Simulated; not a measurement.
Consider the ligand exchange at a B–C bond: `BCC(B)C` + `N[SiH](F)F` → `BN[SiH](F)F` + `BC(C)C`.

Computed with an electronic-structure code on PBE0-D4/def2-TZVP structures; ΔE is electronic, products minus reactants. CCSD(T)/CBS is the MP2 limit (def2-TZVPP, def2-QZVPP) plus CCSD(T) − MP2 in def2-TZVPP, frozen cores. This one scheme is used for every species. One conformer a species, not always the lowest.

```
      species  CCSD(T)/CBS(def2) energy (Eh)
    `BCC(B)C`                     -169.72904
 `N[SiH](F)F`                     -545.34917
`BN[SiH](F)F`                     -570.77155
     `BC(C)C`                     -144.34943
```

Work out ΔE.

ΔE = (-570.77155) + (-144.34943) − (-169.72904) − (-545.34917) = -0.04277 Eh = -112.3 kJ/mol.

Largest T1 diagnostic among the species: 0.012.

From PBE to PBE0 (25 % exact exchange), in def2-TZVPP and without D4, ΔE moves by −4.9 kJ/mol. The D4 term adds +5.1 kJ/mol with B3LYP and +2.6 kJ/mol with PBE0; it sums over pairs of atoms, weighted by their polarisabilities, and B3LYP, whose exchange is more repulsive, gets the larger term.

B3LYP here is the variant with VWN-RPA as its local correlation; programs differ in this.

Wall times of runs on species here: CCSD(T)/def2-TZVPP single point (4 runs), 2.5 s to 6.8 min each. They ran on 2 to 4 threads of AMD EPYC 7R13 or Intel Xeon Platinum 8488C (where recorded), plus one NVIDIA H100 GPU for one of the runs. Some shared hosts and GPUs; development build.
